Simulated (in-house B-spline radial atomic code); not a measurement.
Levels of two electrons outside the [Kr] 4d10 4f14 core along the 62-electron series, above the ground level 5s2 J0; labels give the leading configuration and J, and a prime marks the next level of the same label. Computed with a B-spline radial code for spherical atoms: configuration interaction with many-body perturbation theory for the core, Breit and QED.

```json
{"ion": "Po22+", "Z": "84", "first ionisation energy (eV)": "653.5", "excitation of 5s5p J0 (eV)": "45.981", "core correlation Breit and QED part of 5s5p J0 (eV)": "0.8264", "excitation of 5s5p J1 (eV)": "49.268", "core correlation Breit and QED part of 5s5p J1 (eV)": "0.44735"}
{"ion": "At23+", "Z": "85", "first ionisation energy (eV)": "?", "excitation of 5s5p J0 (eV)": "?", "core correlation Breit and QED part of 5s5p J0 (eV)": "?", "excitation of 5s5p J1 (eV)": "?", "core correlation Breit and QED part of 5s5p J1 (eV)": "?"}
{"ion": "Rn24+", "Z": "86", "first ionisation energy (eV)": "744.8", "excitation of 5s5p J0 (eV)": "49.557", "core correlation Breit and QED part of 5s5p J0 (eV)": "0.77548", "excitation of 5s5p J1 (eV)": "53.116", "core correlation Breit and QED part of 5s5p J1 (eV)": "0.36654"}
{"ion": "Fr25+", "Z": "87", "first ionisation energy (eV)": "792.6", "excitation of 5s5p J0 (eV)": "51.378", "core correlation Breit and QED part of 5s5p J0 (eV)": "0.75289", "excitation of 5s5p J1 (eV)": "55.073", "core correlation Breit and QED part of 5s5p J1 (eV)": "0.32934"}
{"ion": "Ra26+", "Z": "88", "first ionisation energy (eV)": "841.9", "excitation of 5s5p J0 (eV)": "53.232", "core correlation Breit and QED part of 5s5p J0 (eV)": "0.74665", "excitation of 5s5p J1 (eV)": "57.063", "core correlation Breit and QED part of 5s5p J1 (eV)": "0.30904"}
{"ion": "Ac27+", "Z": "89", "first ionisation energy (eV)": "892.7", "excitation of 5s5p J0 (eV)": "55.113", "core correlation Breit and QED part of 5s5p J0 (eV)": "0.74074", "excitation of 5s5p J1 (eV)": "59.081", "core correlation Breit and QED part of 5s5p J1 (eV)": "0.28928"}
{"ion": "Th28+", "Z": "90", "first ionisation energy (eV)": "944.9", "excitation of 5s5p J0 (eV)": "56.995", "core correlation Breit and QED part of 5s5p J0 (eV)": "0.73539", "excitation of 5s5p J1 (eV)": "61.1", "core correlation Breit and QED part of 5s5p J1 (eV)": "0.27031"}
{"ion": "Pa29+", "Z": "91", "first ionisation energy (eV)": "998.7", "excitation of 5s5p J0 (eV)": "58.92", "core correlation Breit and QED part of 5s5p J0 (eV)": "0.72994", "excitation of 5s5p J1 (eV)": "63.161", "core correlation Breit and QED part of 5s5p J1 (eV)": "0.25141"}
{"ion": "U30+", "Z": "92", "first ionisation energy (eV)": "1054.0", "excitation of 5s5p J0 (eV)": "60.832", "core correlation Breit and QED part of 5s5p J0 (eV)": "0.72541", "excitation of 5s5p J1 (eV)": "65.21", "core correlation Breit and QED part of 5s5p J1 (eV)": "0.23362"}
{"ion": "Np31+", "Z": "93", "first ionisation energy (eV)": "1110.8", "excitation of 5s5p J0 (eV)": "62.802", "core correlation Breit and QED part of 5s5p J0 (eV)": "0.72068", "excitation of 5s5p J1 (eV)": "67.318", "core correlation Breit and QED part of 5s5p J1 (eV)": "0.21576"}
{"ion": "Pu32+", "Z": "94", "first ionisation energy (eV)": "?", "excitation of 5s5p J0 (eV)": "?", "core correlation Breit and QED part of 5s5p J0 (eV)": "?", "excitation of 5s5p J1 (eV)": "?", "core correlation Breit and QED part of 5s5p J1 (eV)": "?"}
{"ion": "Am33+", "Z": "95", "first ionisation energy (eV)": "1229.2", "excitation of 5s5p J0 (eV)": "66.739", "core correlation Breit and QED part of 5s5p J0 (eV)": "0.71429", "excitation of 5s5p J1 (eV)": "71.531", "core correlation Breit and QED part of 5s5p J1 (eV)": "0.18357"}
{"ion": "Cm34+", "Z": "96", "first ionisation energy (eV)": "1290.8", "excitation of 5s5p J0 (eV)": "68.771", "core correlation Breit and QED part of 5s5p J0 (eV)": "0.71127", "excitation of 5s5p J1 (eV)": "73.701", "core correlation Breit and QED part of 5s5p J1 (eV)": "0.16778"}
{"ion": "Bk35+", "Z": "97", "first ionisation energy (eV)": "1354.0", "excitation of 5s5p J0 (eV)": "70.805", "core correlation Breit and QED part of 5s5p J0 (eV)": "0.70921", "excitation of 5s5p J1 (eV)": "75.874", "core correlation Breit and QED part of 5s5p J1 (eV)": "0.15306"}
{"ion": "Cf36+", "Z": "98", "first ionisation energy (eV)": "?", "excitation of 5s5p J0 (eV)": "?", "core correlation Breit and QED part of 5s5p J0 (eV)": "?", "excitation of 5s5p J1 (eV)": "?", "core correlation Breit and QED part of 5s5p J1 (eV)": "?"}
{"ion": "Es37+", "Z": "99", "first ionisation energy (eV)": "1485.4", "excitation of 5s5p J0 (eV)": "74.92", "core correlation Breit and QED part of 5s5p J0 (eV)": "0.70825", "excitation of 5s5p J1 (eV)": "80.269", "core correlation Breit and QED part of 5s5p J1 (eV)": "0.12701"}
```

Problem. Fill in the row of At23+.

Solution. first ionisation energy (eV): 698.5; excitation of 5s5p J0 (eV): 47.765; core correlation Breit and QED part of 5s5p J0 (eV): 0.80008; excitation of 5s5p J1 (eV): 51.188; core correlation Breit and QED part of 5s5p J1 (eV): 0.40597.

Problem. Fill in the row of Pu32+.

Solution. first ionisation energy (eV): 1169.2; excitation of 5s5p J0 (eV): 64.749; core correlation Breit and QED part of 5s5p J0 (eV): 0.71744; excitation of 5s5p J1 (eV): 69.403; core correlation Breit and QED part of 5s5p J1 (eV): 0.19956.

Problem. Fill in the row of Cf36+.

Solution. first ionisation energy (eV): 1418.8; excitation of 5s5p J0 (eV): 72.851; core correlation Breit and QED part of 5s5p J0 (eV): 0.70832; excitation of 5s5p J1 (eV): 78.059; core correlation Breit and QED part of 5s5p J1 (eV): 0.13959.

Cost: 16 timed runs behind this took 76 s to 4.3 min of wall time each (median 2.9 min), on one thread (processor not recorded).
